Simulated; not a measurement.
Consider the formal exchange of groups at a B–O bond: `N#COBO` + `F[SiH2][SiH3]` → `OB[SiH2][SiH2]F` + `N#CO`.

Computed with an electronic-structure code on PBE0-D4/def2-TZVP structures; ΔE is electronic, products minus reactants. CBS: MP2 limit from def2 TZ/QZ plus the TZ coupled-cluster correction, frozen cores. This one scheme is used for every species. Functionals use def2-TZVPP. Each species was taken in one conformer, which may not be the lowest.

(1) Is it downhill or uphill in electronic energy at CCSD(T)/CBS, and by how much? (An estimate is asked.)

(2) What do these levels give: ωB97M-V, B2PLYP, PBE0, SCS-MP2/def2-TZVPP, MP2/CBS(def2), CCSD/CBS(def2)? (Best estimate.)

Largest T1 diagnostic among the species: 0.015.

Results:

(1) The calculation gave: Uphill: ΔE = +33.4 kcal/mol.

(2) The program gave: ωB97M-V 33.7, B2PLYP 35.1, PBE0 31.8, SCS-MP2/def2-TZVPP 35.8, MP2/CBS(def2) 34.8, CCSD/CBS(def2) 34.4 kcal/mol.

In def2-TZVPP, CCSD(T) changes the Hartree–Fock value by −7.4 kcal/mol (the triples alone add −1.0 kcal/mol) and MP2 changes it by −6.0 kcal/mol. From PBE to PBE0 (25 % exact exchange), in def2-TZVPP and without D4, ΔE moves by +1.8 kcal/mol. The D4 term adds −1.4 kcal/mol with B3LYP and −0.8 kcal/mol with PBE0; it sums over pairs of atoms, weighted by their polarisabilities, and B3LYP, whose exchange is more repulsive, gets the larger term.

B3LYP here is the variant with VWN-RPA as its local correlation; programs differ in this.

Wall-clock times of runs on species here (4 to 11 atoms): PBE0-D4/def2-TZVPP single point (4 runs), 1.9 to 2.7 s each on 2 to 4 threads; PBE0-D4/def2-TZVP vibrational analysis (3 runs), 22 to 87 s each on 2 threads. They ran on various AMD EPYC and Arm Neoverse processors (where recorded). Some hosts were shared, so the times are rough. The program was a development build.
